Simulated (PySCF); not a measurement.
## Excitation energy of Rn by level of theory

Rn [Rn] (1S) → Rn [Xe] 4f14 5d10 6s1 6p6 7p1 (3P), as a difference of total energies. Computed with PySCF 2.14 in aug-cc-pVQZ-PP with one added diffuse shell each of s, p, d, f, g type with ECP60MDF (8s8p6d4f3g, 117 functions), with a scalar-relativistic core potential. Correlated levels: valence: 5s2 5p6 5d10 frozen. The calculations carry no spin-orbit coupling.

```tsv
method	excitation energy (eV)
UHF	25.735
LDA	24.083
PBE	23.705
PBE0	24.478
r2SCAN	24.321
wB97X-V	25.067
revPBE	23.625
M06	24.025
MP2 (valence)	24.611
SCS-MP2 (valence)	24.354
```

Problem. How much does correlation contribute at MP2 (valence)?

Solution. 24.611 − (25.735) = -1.124 eV, measured against UHF.

The upper state lies above the first ionisation limit, where it may autoionise and the basis confines it. A Rydberg-like electron needs more diffuse functions than a valence basis has.

The promoted electron is Rydberg-like, and one or two diffuse shells describe it only roughly, which tends to raise the upper state.
